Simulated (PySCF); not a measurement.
PySCF input file for Ga(F)(OH)2(OH2) (FGaH4O3), SMILES O.[Ga]([OH])([OH])[F] (of its parts, which are bonded in the computed structure), neutral, multiplicity 1, PBE/def2-TZVP. Coordinates come from a ωB97X-D3(BJ)/def2-SVP optimisation. The structure was generated by enumeration; whether it is a known compound was not checked. Other conformers were not sampled.

```python
import numpy as np
from pyscf import gto, scf, dft, lo
from pyscf.data import radii
from pyscf.prop.polarizability import rks as pol

mol = gto.M(
    atom='''
    Ga    0.14747342   -0.11760077   -0.12501863
    F     1.23401643    1.20903335    0.33491232
    O     0.64891862   -1.78589253    0.24329967
    H     1.41267546   -1.83957053    0.82756538
    O    -1.03150693    0.21489920   -1.43809811
    H    -1.10751615   -0.46891039   -2.11058270
    O    -1.26326799    0.65789840    1.20901746
    H    -1.95584938    0.87568527    0.56029031
    H    -0.86028334    1.50187875    1.47034141
    ''',
    basis='def2-TZVP',
    charge=0,
    spin=0,
    max_memory=1600,
    verbose=4,
)
mf = dft.RKS(mol, xc='pbe').density_fit(auxbasis='def2-universal-jkfit')
mf.grids.level = 3
mf.conv_tol = 1e-10
mf.max_cycle = 100
mf.kernel()
mf.analyze()

# [left out here: the lines that compute and print the populations, bond orders and multipoles]
```

Log of the run:

```
PySCF version 2.14.0

[INPUT] verbose = 4
[INPUT] num. atoms = 9
[INPUT] num. electrons = 68
[INPUT] charge = 0
[INPUT] spin (= nelec alpha-beta = 2S) = 0
[INPUT] symmetry False subgroup None
[INPUT] Mole.unit = angstrom
[INPUT] Symbol           X                Y                Z      unit          X                Y                Z       unit  Magmom
[INPUT]  1 Ga     0.147473420000  -0.117600770000  -0.125018630000 AA    0.278684374453  -0.222233247338  -0.236250971168 Bohr   0.0
[INPUT]  2 F      1.234016430000   1.209033350000   0.334912320000 AA    2.331953085914   2.284741906965   0.632892560543 Bohr   0.0
[INPUT]  3 O      0.648918620000  -1.785892530000   0.243299670000 AA    1.226278468931  -3.374847769607   0.459769742497 Bohr   0.0
[INPUT]  4 H      1.412675460000  -1.839570530000   0.827565380000 AA    2.669569722294  -3.476284488521   1.563871918372 Bohr   0.0
[INPUT]  5 O     -1.031506930000   0.214899200000  -1.438098110000 AA   -1.949265593291   0.406100632388  -2.717611568155 Bohr   0.0
[INPUT]  6 H     -1.107516150000  -0.468910390000  -2.110582700000 AA   -2.092902202033  -0.886112214063  -3.988423266245 Bohr   0.0
[INPUT]  7 O     -1.263267990000   0.657898400000   1.209017460000 AA   -2.387230523030   1.243247793790   2.284711879217 Bohr   0.0
[INPUT]  8 H     -1.955849380000   0.875685270000   0.560290310000 AA   -3.696019669100   1.654805331616   1.058795236148 Bohr   0.0
[INPUT]  9 H     -0.860283340000   1.501878750000   1.470341410000 AA   -1.625699902126   2.838139509804   2.778542574507 Bohr   0.0

nuclear repulsion = 427.93877654306
number of shells = 76
number of NR pGTOs = 316
number of NR cGTOs = 196
basis = def2-TZVP
ecp = {}


[settings echo left out]
init E= -2252.12584018584
  HOMO = -0.40325072755606  LUMO = -0.0983997259574423  gap/eV = 8.29542
cycle= 1 E= -2251.93683941845  delta_E= 0.189  |g|= 1.84  |ddm|= 2.38
  HOMO = -0.0537229656350539  LUMO = -0.00255258278282769  gap/eV = 1.39242
[...]
MO #137 energy= 3.6867439561002    occ= 0
MO #138 energy= 3.69483270343941   occ= 0
MO #139 energy= 3.80338037273455   occ= 0
MO #140 energy= 3.83681979369811   occ= 0
MO #141 energy= 3.97701251030261   occ= 0
MO #142 energy= 4.08215452780222   occ= 0
MO #143 energy= 4.20004159107029   occ= 0
MO #144 energy= 4.92016271613407   occ= 0
MO #145 energy= 5.01160442593481   occ= 0
MO #146 energy= 5.03148766913236   occ= 0
MO #147 energy= 5.04096010124793   occ= 0
MO #148 energy= 5.04643754964769   occ= 0
MO #149 energy= 5.05368299104774   occ= 0
MO #150 energy= 5.0946418756499    occ= 0
MO #151 energy= 5.11246148189027   occ= 0
MO #152 energy= 5.11512793970387   occ= 0
MO #153 energy= 5.17407729438017   occ= 0
MO #154 energy= 5.2247315181495    occ= 0
MO #155 energy= 5.24284709587588   occ= 0
MO #156 energy= 5.27846860363324   occ= 0
MO #157 energy= 5.30064739390985   occ= 0
MO #158 energy= 5.3105350748863    occ= 0
MO #159 energy= 5.34145903683722   occ= 0
MO #160 energy= 5.39774677921838   occ= 0
MO #161 energy= 5.48145804285554   occ= 0
MO #162 energy= 5.7837920222678    occ= 0
MO #163 energy= 6.05584366615625   occ= 0
MO #164 energy= 6.08048669359021   occ= 0
MO #165 energy= 6.13516975945686   occ= 0
MO #166 energy= 6.23047611827663   occ= 0
MO #167 energy= 6.25563369053571   occ= 0
MO #168 energy= 6.26111758053279   occ= 0
MO #169 energy= 6.29677390450002   occ= 0
MO #170 energy= 6.35564397806538   occ= 0
MO #171 energy= 6.4001228109657    occ= 0
MO #172 energy= 6.45160802506552   occ= 0
MO #173 energy= 6.46871317294384   occ= 0
MO #174 energy= 6.51203609390397   occ= 0
MO #175 energy= 6.668819295267     occ= 0
MO #176 energy= 6.70459617864995   occ= 0
MO #177 energy= 6.77491780824963   occ= 0
MO #178 energy= 6.78103876018195   occ= 0
MO #179 energy= 6.78410183370835   occ= 0
MO #180 energy= 6.7974762421134    occ= 0
MO #181 energy= 6.80397817663103   occ= 0
MO #182 energy= 6.81101779816888   occ= 0
MO #183 energy= 6.82399228870545   occ= 0
MO #184 energy= 6.83483701338081   occ= 0
MO #185 energy= 6.86757207084419   occ= 0
MO #186 energy= 6.88950095955453   occ= 0
MO #187 energy= 6.95369204365593   occ= 0
MO #188 energy= 8.18624817185664   occ= 0
MO #189 energy= 8.20674467342791   occ= 0
MO #190 energy= 8.41898403766069   occ= 0
MO #191 energy= 8.47018702850641   occ= 0
MO #192 energy= 8.69147540637712   occ= 0
MO #193 energy= 42.9712073760655   occ= 0
MO #194 energy= 43.0909440418877   occ= 0
MO #195 energy= 43.1473237304009   occ= 0
MO #196 energy= 56.4209965582285   occ= 0
 ** Mulliken pop on meta-lowdin orthogonal AOs  **
 ** Mulliken pop  **
pop of  0 Ga 1s           1.99997
pop of  0 Ga 2s           1.99955
pop of  0 Ga 3s           1.99492
pop of  0 Ga 4s           0.71501
pop of  0 Ga 5s           0.00899
pop of  0 Ga 6s           0.00081
pop of  0 Ga 2px          1.99995
pop of  0 Ga 2py          1.99995
pop of  0 Ga 2pz          1.99995
pop of  0 Ga 3px          1.99980
pop of  0 Ga 3py          1.99980
pop of  0 Ga 3pz          1.99980
pop of  0 Ga 4px          0.38118
pop of  0 Ga 4py          0.39217
pop of  0 Ga 4pz          0.38444
pop of  0 Ga 5px          0.00968
pop of  0 Ga 5py          0.01407
pop of  0 Ga 5pz          0.00728
pop of  0 Ga 6px          0.00016
pop of  0 Ga 6py          0.00016
pop of  0 Ga 6pz          0.00011
pop of  0 Ga 3dxy         1.99794
pop of  0 Ga 3dyz         1.99854
pop of  0 Ga 3dz^2        1.99797
pop of  0 Ga 3dxz         1.99711
pop of  0 Ga 3dx2-y2      1.99795
pop of  0 Ga 4dxy         0.00397
pop of  0 Ga 4dyz         0.00522
pop of  0 Ga 4dz^2        0.00414
pop of  0 Ga 4dxz         0.00362
pop of  0 Ga 4dx2-y2      0.00490
pop of  0 Ga 5dxy         0.00212
pop of  0 Ga 5dyz         0.00353
pop of  0 Ga 5dz^2        0.00296
pop of  0 Ga 5dxz         0.00147
pop of  0 Ga 5dx2-y2      0.00272
pop of  0 Ga 6dxy         0.00060
pop of  0 Ga 6dyz         0.00061
pop of  0 Ga 6dz^2        0.00060
pop of  0 Ga 6dxz         0.00033
pop of  0 Ga 6dx2-y2      0.00054
pop of  0 Ga 4f-3         0.00153
pop of  0 Ga 4f-2         0.00121
pop of  0 Ga 4f-1         0.00074
pop of  0 Ga 4f+0         0.00102
pop of  0 Ga 4f+1         0.00094
pop of  0 Ga 4f+2         0.00076
pop of  0 Ga 4f+3         0.00088
pop of  1 F 1s            1.99995
pop of  1 F 2s            1.86538
pop of  1 F 3s            0.00223
pop of  1 F 4s            0.00033
pop of  1 F 5s            0.00003
pop of  1 F 2px           1.88016
pop of  1 F 2py           1.84330
pop of  1 F 2pz           1.91601
pop of  1 F 3px           0.00205
pop of  1 F 3py           0.00184
pop of  1 F 3pz           0.00225
pop of  1 F 4px           0.00019
pop of  1 F 4py           0.00022
pop of  1 F 4pz           0.00008
pop of  1 F 3dxy          0.00145
pop of  1 F 3dyz          0.00062
pop of  1 F 3dz^2         0.00048
pop of  1 F 3dxz          0.00048
pop of  1 F 3dx2-y2       0.00081
pop of  1 F 4dxy          0.00028
pop of  1 F 4dyz          0.00010
pop of  1 F 4dz^2         0.00009
pop of  1 F 4dxz          0.00007
pop of  1 F 4dx2-y2       0.00011
pop of  1 F 4f-3          0.00002
pop of  1 F 4f-2          0.00002
pop of  1 F 4f-1          0.00001
pop of  1 F 4f+0          0.00001
pop of  1 F 4f+1          0.00001
pop of  1 F 4f+2          0.00000
pop of  1 F 4f+3          0.00003
pop of  2 O 1s            1.99993
pop of  2 O 2s            1.66403
pop of  2 O 3s            0.00317
pop of  2 O 4s            0.00066
pop of  2 O 5s            0.00007
pop of  2 O 2px           1.60617
pop of  2 O 2py           1.69094
pop of  2 O 2pz           1.71394
pop of  2 O 3px           0.00381
pop of  2 O 3py           0.00444
pop of  2 O 3pz           0.00428
pop of  2 O 4px           0.00017
pop of  2 O 4py           0.00048
pop of  2 O 4pz           0.00013
pop of  2 O 3dxy          0.00138
pop of  2 O 3dyz          0.00128
pop of  2 O 3dz^2         0.00116
pop of  2 O 3dxz          0.00294
pop of  2 O 3dx2-y2       0.00250
pop of  2 O 4dxy          0.00016
pop of  2 O 4dyz          0.00013
pop of  2 O 4dz^2         0.00013
pop of  2 O 4dxz          0.00018
pop of  2 O 4dx2-y2       0.00020
pop of  2 O 4f-3          0.00003
pop of  2 O 4f-2          0.00009
pop of  2 O 4f-1          0.00003
pop of  2 O 4f+0          0.00010
pop of  2 O 4f+1          0.00018
pop of  2 O 4f+2          0.00029
pop of  2 O 4f+3          0.00010
pop of  3 H 1s            0.64241
pop of  3 H 2s            0.00618
pop of  3 H 3s            0.00571
pop of  3 H 2px           0.00117
pop of  3 H 2py           0.00147
pop of  3 H 2pz           0.00147
pop of  4 O 1s            1.99993
pop of  4 O 2s            1.65988
pop of  4 O 3s            0.00321
pop of  4 O 4s            0.00067
pop of  4 O 5s            0.00006
pop of  4 O 2px           1.77759
pop of  4 O 2py           1.68868
pop of  4 O 2pz           1.57587
pop of  4 O 3px           0.00591
pop of  4 O 3py           0.00370
pop of  4 O 3pz           0.00444
pop of  4 O 4px           0.00025
pop of  4 O 4py           0.00025
pop of  4 O 4pz           0.00023
pop of  4 O 3dxy          0.00155
pop of  4 O 3dyz          0.00301
pop of  4 O 3dz^2         0.00052
pop of  4 O 3dxz          0.00105
pop of  4 O 3dx2-y2       0.00222
pop of  4 O 4dxy          0.00016
pop of  4 O 4dyz          0.00013
pop of  4 O 4dz^2         0.00007
pop of  4 O 4dxz          0.00020
pop of  4 O 4dx2-y2       0.00016
pop of  4 O 4f-3          0.00003
pop of  4 O 4f-2          0.00009
pop of  4 O 4f-1          0.00023
pop of  4 O 4f+0          0.00008
pop of  4 O 4f+1          0.00009
pop of  4 O 4f+2          0.00031
pop of  4 O 4f+3          0.00001
pop of  5 H 1s            0.64087
pop of  5 H 2s            0.00634
pop of  5 H 3s            0.00587
pop of  5 H 2px           0.00160
pop of  5 H 2py           0.00136
pop of  5 H 2pz           0.00106
pop of  6 O 1s            1.99993
pop of  6 O 2s            1.61799
pop of  6 O 3s            0.00216
pop of  6 O 4s            0.00079
pop of  6 O 5s            0.00007
pop of  6 O 2px           1.58618
pop of  6 O 2py           1.59419
pop of  6 O 2pz           1.71530
pop of  6 O 3px           0.00445
pop of  6 O 3py           0.00222
pop of  6 O 3pz           0.00414
pop of  6 O 4px           0.00035
pop of  6 O 4py           0.00049
pop of  6 O 4pz           0.00041
pop of  6 O 3dxy          0.00227
pop of  6 O 3dyz          0.00212
pop of  6 O 3dz^2         0.00196
pop of  6 O 3dxz          0.00254
pop of  6 O 3dx2-y2       0.00224
pop of  6 O 4dxy          0.00010
pop of  6 O 4dyz          0.00012
pop of  6 O 4dz^2         0.00015
pop of  6 O 4dxz          0.00014
pop of  6 O 4dx2-y2       0.00012
pop of  6 O 4f-3          0.00001
pop of  6 O 4f-2          0.00023
pop of  6 O 4f-1          0.00004
pop of  6 O 4f+0          0.00010
pop of  6 O 4f+1          0.00020
pop of  6 O 4f+2          0.00024
pop of  6 O 4f+3          0.00018
pop of  7 H 1s            0.60715
pop of  7 H 2s            0.00697
pop of  7 H 3s            0.00664
pop of  7 H 2px           0.00104
pop of  7 H 2py           0.00072
pop of  7 H 2pz           0.00130
pop of  8 H 1s            0.60840
pop of  8 H 2s            0.00704
pop of  8 H 3s            0.00675
pop of  8 H 2px           0.00095
pop of  8 H 2py           0.00083
pop of  8 H 2pz           0.00125
 [note: PySCF takes these on meta-Lowdin orbitals]
 ** Mulliken atomic charges  **
charge of    0Ga =      1.05829
charge of    1F =     -0.51861
charge of    2O =     -0.70308
charge of    3H =      0.34158
charge of    4O =     -0.73059
charge of    5H =      0.34290
charge of    6O =     -0.54145
charge of    7H =      0.37617
charge of    8H =      0.37478
Dipole moment(X, Y, Z, Debye): -1.85153,  0.65148,  1.00920
Mulliken charges [ 0.5855 -0.3855 -0.511   0.3063 -0.5605  0.3116 -0.4626  0.3606  0.3555] spin [0. 0. 0. 0. 0. 0. 0. 0. 0.]
lowdin charges [-0.1989 -0.1323 -0.1846  0.1705 -0.2048  0.1681 -0.0185  0.2015  0.199 ] spin [0. 0. 0. 0. 0. 0. 0. 0. 0.]
meta_lowdin charges [ 1.0583 -0.5186 -0.7031  0.3416 -0.7306  0.3429 -0.5414  0.3762  0.3748] spin [0. 0. 0. 0. 0. 0. 0. 0. 0.]
IAO charges [ 1.1488 -0.5447 -0.7503  0.3599 -0.7758  0.3613 -0.5853  0.3933  0.3929] spin [0. 0. 0. 0. 0. 0. 0. 0. 0.]
bond order Ga1-F2: Mayer 0.961, Wiberg (Lowdin) 1.455
bond order Ga1-O3: Mayer 1.163, Wiberg (Lowdin) 1.565
bond order Ga1-H4: Mayer 0.021, Wiberg (Lowdin) 0.102
bond order O3-H4: Mayer 0.894, Wiberg (Lowdin) 1.041
bond order Ga1-O5: Mayer 1.083, Wiberg (Lowdin) 1.489
bond order O5-H6: Mayer 0.894, Wiberg (Lowdin) 1.049
bond order Ga1-O7: Mayer 0.417, Wiberg (Lowdin) 0.698
bond order O7-H8: Mayer 0.852, Wiberg (Lowdin) 0.995
bond order O7-H9: Mayer 0.861, Wiberg (Lowdin) 1.008
dipole / D [-1.8515  0.6515  1.0092] traceless quadrupole (Buckingham) / D A [[ 1.8863 -8.2072 -0.124 ]
 [-8.2072 -4.9614  6.0443]
 [-0.124   6.0443  3.0751]]
ESP charges [ 0.9519 -0.4568 -0.7275  0.387  -0.7929  0.4252 -0.6297  0.4212  0.4215]
Isotropic polarizability 40.4582855574
Polarizability anisotropy 2.28529637515
 [note: in bohr^3. PySCF forms this anisotropy from the diagonal elements only, so it depends on the axes. It leaves out xy = -3.17, xz = 2.46 and yz = 1.19, which make the rotationally invariant anisotropy much larger]
```

Self-consistency was reached.
